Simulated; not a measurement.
HO₂, doublet, geometry from GFN2-xTB.

The input:
Input:
```yaml
crystal:
  periodic: [false, false, false]
  atoms:
    - {symbol: O, position_ang: [-0.50300875, 0.32094818, 0.02100596]}
    - {symbol: O, position_ang: [0.65391542, -0.27519835, -0.02369777]}
    - {symbol: H, position_ang: [-1.20725328, -0.36599861, 0.02153448]}
basis:
  gaussian:
    orbitals: cc-pVDZ
hamiltonian:
  xc: {name: wB97M-V}
magnetization: {spin_polarized: true, initial_magnetization: 1}
accuracy: high
```

Q: What does this run give for the total energy, number of basis functions, <S^2>?

A: 
| Property | Result |
|---|---|
| total energy | -301.738495 Ry |
| number of basis functions | 33 |
| <S^2> | 0.752 |
